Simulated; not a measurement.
Born–Oppenheimer molecular dynamics of CH8Al2ClNSi (14 atoms, charge 0, multiplicity 1). It starts from a relaxed structure.

Method: RKS revPBE-D4/STO-3G.

```yaml
ensemble: NVT, Langevin thermostat
time_step: 0.5 fs
steps_asked: 385
set_temperature: 500 K
friction: 0.02 /fs
temperature_schedule: 96 steps to 500 K, then 288 steps to 1000 K
seed: 238489
```

Frames 10 fs apart, positions in Å.

Velocities at 40 fs (Å/ps):

```
C 5.91 4.71 3.42
Al 0.98 1.01 0.07
N -5.85 9.05 2.46
Si -4.32 -8.43 1.19
Al 0.83 1.58 0.74
Cl -0.36 0.89 -1.06
H -3.91 -17.21 -11.66
H 26.80 -7.94 21.43
H -4.76 19.83 40.73
H -30.40 -26.81 -3.98
H -7.01 -27.80 -20.63
H 10.46 -31.64 22.87
H -29.87 -22.15 -5.84
H -17.35 -7.02 11.82
```

```xyz
14
Properties=species:S:1:pos:R:3 time_fs=40 energy_less_start_eV=0.566 T=447
C -0.506 1.313 1.931
Al 0.465 1.238 0.258
N 0.207 -0.430 -0.600
Si 0.537 -2.162 -0.199
Al -0.608 -0.080 -2.077
Cl -0.892 2.092 -1.858
H -0.114 0.400 2.444
H -0.162 2.238 2.519
H -1.607 1.270 1.910
H 1.738 2.009 -0.189
H -0.181 -2.963 -1.220
H 0.077 -2.353 1.193
H 1.957 -2.396 -0.251
H -1.353 -0.787 -3.119
14
Properties=species:S:1:pos:R:3 time_fs=50 energy_less_start_eV=0.951 T=376
C -0.421 1.356 2.007
Al 0.442 1.256 0.243
N 0.116 -0.358 -0.541
Si 0.495 -2.197 -0.192
Al -0.608 -0.070 -2.079
Cl -0.898 2.106 -1.870
H -0.244 0.345 2.384
H 0.095 2.063 2.757
H -1.494 1.552 2.136
H 1.811 1.990 -0.178
H -0.168 -3.047 -1.089
H 0.202 -2.580 1.156
H 1.918 -2.632 -0.368
H -1.397 -0.881 -3.061
14
Properties=species:S:1:pos:R:3 time_fs=60 energy_less_start_eV=0.632 T=534
C -0.294 1.399 2.072
Al 0.379 1.277 0.218
N 0.084 -0.414 -0.512
Si 0.449 -2.160 -0.169
Al -0.629 -0.061 -2.072
Cl -0.898 2.112 -1.895
H -0.423 0.371 2.425
H 0.392 1.940 2.762
H -1.277 1.886 2.036
H 1.649 1.899 -0.154
H -0.425 -2.975 -1.005
H 0.224 -2.582 1.164
H 1.906 -2.416 -0.487
H -1.262 -0.738 -3.293
14
Properties=species:S:1:pos:R:3 time_fs=70 energy_less_start_eV=0.872 T=580
C -0.216 1.502 2.053
Al 0.310 1.225 0.200
N 0.072 -0.434 -0.528
Si 0.420 -2.074 -0.138
Al -0.668 -0.043 -2.067
Cl -0.870 2.132 -1.913
H -0.614 0.629 2.614
H 0.605 1.893 2.711
H -0.982 2.264 2.322
H 1.492 1.934 -0.207
H -0.452 -2.853 -1.107
H 0.202 -2.531 1.297
H 1.822 -2.316 -0.325
H -1.156 -0.478 -3.404
14
Properties=species:S:1:pos:R:3 time_fs=80 energy_less_start_eV=1.049 T=551
C -0.196 1.647 2.050
Al 0.264 1.191 0.226
N 0.014 -0.375 -0.615
Si 0.415 -2.018 -0.095
Al -0.732 -0.056 -2.036
Cl -0.844 2.155 -1.911
H -0.648 0.805 2.573
H 0.830 1.817 2.384
H -0.832 2.554 2.158
H 1.427 2.053 -0.326
H -0.003 -3.029 -1.103
H -0.107 -2.390 1.260
H 1.826 -2.357 -0.151
H -1.043 -0.526 -3.436
14
Properties=species:S:1:pos:R:3 time_fs=90 energy_less_start_eV=0.881 T=529
C -0.179 1.690 2.009
Al 0.229 1.234 0.222
N -0.002 -0.389 -0.570
Si 0.440 -2.027 -0.084
Al -0.824 -0.027 -2.076
Cl -0.814 2.169 -1.908
H -0.742 0.993 2.663
H 0.750 1.921 2.544
H -0.728 2.639 2.170
H 1.598 1.848 -0.223
H 0.180 -3.066 -1.044
H -0.338 -2.225 1.044
H 1.873 -1.987 0.351
H -1.100 -0.853 -3.367
14
Properties=species:S:1:pos:R:3 time_fs=100 energy_less_start_eV=1.031 T=512
C -0.206 1.743 2.014
Al 0.283 1.274 0.162
N -0.016 -0.413 -0.616
Si 0.448 -2.050 -0.052
Al -0.870 0.020 -2.145
Cl -0.788 2.154 -1.889
H -0.854 1.031 2.551
H 0.736 1.810 2.539
H -0.749 2.709 1.965
H 1.665 1.590 -0.063
H 0.429 -3.050 -1.140
H -0.457 -2.404 1.045
H 1.716 -1.781 0.715
H -1.260 -0.865 -3.295
14
Properties=species:S:1:pos:R:3 time_fs=110 energy_less_start_eV=0.903 T=671
C -0.246 1.723 1.910
Al 0.370 1.259 0.138
N -0.065 -0.340 -0.752
Si 0.435 -2.047 -0.008
Al -0.876 0.018 -2.174
Cl -0.753 2.155 -1.865
H -0.963 1.057 2.370
H 0.639 1.804 2.564
H -0.689 2.755 2.045
H 1.857 1.495 -0.138
H 0.582 -2.897 -1.163
H -0.684 -2.764 0.796
H 1.716 -2.114 0.718
H -1.509 -0.651 -3.320
14
Properties=species:S:1:pos:R:3 time_fs=120 energy_less_start_eV=0.574 T=827
C -0.287 1.706 1.794
Al 0.472 1.199 0.109
N -0.046 -0.373 -0.727
Si 0.379 -1.977 -0.029
Al -0.886 -0.014 -2.230
Cl -0.703 2.154 -1.819
H -1.073 1.007 2.070
H 0.484 1.576 2.557
H -0.720 2.726 1.959
H 1.847 1.715 -0.387
H 0.736 -2.714 -1.225
H -0.738 -2.629 0.689
H 1.585 -2.155 0.766
H -1.819 -0.353 -3.407
14
Properties=species:S:1:pos:R:3 time_fs=130 energy_less_start_eV=0.828 T=813
C -0.367 1.589 1.719
Al 0.553 1.192 0.023
N -0.044 -0.383 -0.696
Si 0.323 -1.883 -0.051
Al -0.942 -0.005 -2.212
Cl -0.644 2.129 -1.787
H -1.314 1.047 1.736
H 0.211 1.439 2.601
H -0.638 2.694 1.654
H 1.899 1.815 -0.207
H 0.715 -2.888 -1.136
H -0.693 -2.648 0.554
H 1.327 -1.620 0.984
H -1.998 -0.171 -3.350
14
Properties=species:S:1:pos:R:3 time_fs=140 energy_less_start_eV=0.890 T=712
C -0.434 1.512 1.610
Al 0.616 1.218 -0.052
N -0.052 -0.355 -0.825
Si 0.275 -1.870 -0.039
Al -0.992 0.028 -2.101
Cl -0.602 2.123 -1.753
H -1.464 1.214 1.750
H 0.020 1.328 2.547
H -0.465 2.653 1.715
H 2.014 1.669 -0.077
H 0.776 -2.873 -0.933
H -1.003 -2.377 0.479
H 1.227 -1.473 1.045
H -1.913 -0.412 -3.233
14
Properties=species:S:1:pos:R:3 time_fs=150 energy_less_start_eV=0.838 T=681
C -0.435 1.559 1.558
Al 0.650 1.246 -0.060
N 0.099 -0.380 -0.848
Si 0.249 -1.873 0.010
Al -1.079 0.052 -2.050
Cl -0.570 2.185 -1.669
H -1.361 1.032 1.457
H 0.138 1.024 2.247
H -0.648 2.650 1.791
H 2.141 1.521 -0.327
H 0.826 -2.972 -0.669
H -1.090 -2.287 0.581
H 1.218 -1.672 1.072
H -1.887 -0.594 -3.060
```

Of the whole run (192 fs, mean temperature of the second half 708 K): The schedule's set-point averaged 835 K over the second half and the system 708 K, so it lags behind the ramp. A run of 0.19 ps of so small a system gives no equilibrium averages. Limits of this set-up: minimal basis.

Run time: 17 min on 1 thread of Arm Neoverse V2 (shared host), peak memory 0.078 GiB.
